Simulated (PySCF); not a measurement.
# Computed structure and properties of ThOSe

System: ThOSe (singlet); start: displaced along the imaginary mode (Cs). Method: PySCF 2.14.0, RKS PBE, Th Stuttgart RSC 1997 with ECP60, O def2-SVP, Se def2-SVP; non-relativistic Hamiltonian with scalar-relativistic core potentials where named; density fitting; no spin-orbit coupling.

Input of the relaxation:

```python
mol = gto.M(atom='''
Th    -0.02941    -0.00008     0.55308
O      0.25000     0.00066     2.42063
Se     0.03535     0.00009    -2.09035''',
    basis={'Th': 'Stuttgart RSC 1997', 'O': 'def2-SVP', 'Se': 'def2-SVP'},
    ecp={'Th': 'Stuttgart RSC 1997'},
    charge=0, spin=0)
mf = dft.RKS(mol, xc='PBE')
mf.grids.atom_grid = (50, 194)  # f atoms: unpruned, at least (60, 302)
mf = mf.density_fit()  # fitting sets: Th AutoAux, O def2-universal-JKFIT, Se def2-universal-JKFIT
mf.conv_tol = 1e-08; mf.max_cycle = 55
mf.kernel(dm0)  # dm0: converged density of the start geometry
# quasi-Newton relaxation in Cartesian coordinates to a largest gradient under 0.00045 Eh/bohr, steps kept in the point group
```

Run from Python with OMP_NUM_THREADS=4; the lines above give its settings. Where DIIS fails, smearing, a level shift and second-order steps follow.
It took 50 s on 4 threads of Arm Neoverse V2, on a shared host, from the converged density of the start.

Course of the relaxation:

```json
{"step": "0", "energy above end (eV)": "0.3977", "largest force component within the symmetry (eV/Å)": "0.750"}
{"step": "1", "energy above end (eV)": "0.3823", "largest force component within the symmetry (eV/Å)": "0.238"}
{"step": "2", "energy above end (eV)": "0.3557", "largest force component within the symmetry (eV/Å)": "0.447"}
{"step": "3", "energy above end (eV)": "0.3122", "largest force component within the symmetry (eV/Å)": "0.525"}
{"step": "4", "energy above end (eV)": "0.2445", "largest force component within the symmetry (eV/Å)": "0.469"}
{"step": "5", "energy above end (eV)": "0.1693", "largest force component within the symmetry (eV/Å)": "0.651"}
{"step": "6", "energy above end (eV)": "0.1275", "largest force component within the symmetry (eV/Å)": "1.133"}
{"step": "7", "energy above end (eV)": "0.0807", "largest force component within the symmetry (eV/Å)": "1.321"}
{"step": "8", "energy above end (eV)": "0.0278", "largest force component within the symmetry (eV/Å)": "0.825"}
{"step": "9", "energy above end (eV)": "0.0056", "largest force component within the symmetry (eV/Å)": "0.431"}
{"step": "10", "energy above end (eV)": "0.0006", "largest force component within the symmetry (eV/Å)": "0.157"}
{"step": "11", "energy above end (eV)": "0.0004", "largest force component within the symmetry (eV/Å)": "0.132"}
{"step": "12", "energy above end (eV)": "0.0000", "largest force component within the symmetry (eV/Å)": "0.004"}
```

Relaxed geometry (Cs):

```xyz
3

Th   -0.6653   -0.0018    0.6355
O     0.5976    0.0016    2.0163
Se    0.3237    0.0009   -1.7684
```

```json
{"contact": "Th1–O2 (O)", "Å": "1.871"}
{"contact": "Th1–Se3 (Se)", "Å": "2.599"}
```

On the finer grid (75, 302):

```
HOMO                                                          : -4.85 eV
LUMO                                                          : -3.36 eV
Dipole about the centre of mass                               : 7.10 D
Set of Mulliken populations of Th1 outside the core potential : s 4.28, p 12.15, d 12.02, f 0.94
D3(BJ) dispersion energy (not in the energies)                : -0.083 eV
```

```csv
atom,Mulliken (e),Löwdin (e),spin (e)
Th1,0.62,-0.49,0.00
O2,-0.38,0.10,0.00
Se3,-0.24,0.39,0.00
```

A rough frequency check found all modes real, so this is a minimum.

Rigid scan of O along the line from its metal:

(distance to O2 (Å), energy (eV)): (1.57, 2.763), (1.67, 1.040), (1.77, 0.223), (1.87, 0.000), (1.97, 0.166), (2.07, 0.579), (2.27, 1.779), (2.57, 3.778), (2.97, 6.019)

Rigid scan of Se along the line from its metal:

```
distance to Se3 (Å)  energy (eV)
               2.30        1.044
               2.40        0.408
               2.50        0.090
               2.60        0.000
               2.70        0.070
               2.80        0.249
               3.00        0.799
               3.30        1.789
```

One start shape was tried, so this needn't be the lowest isomer.
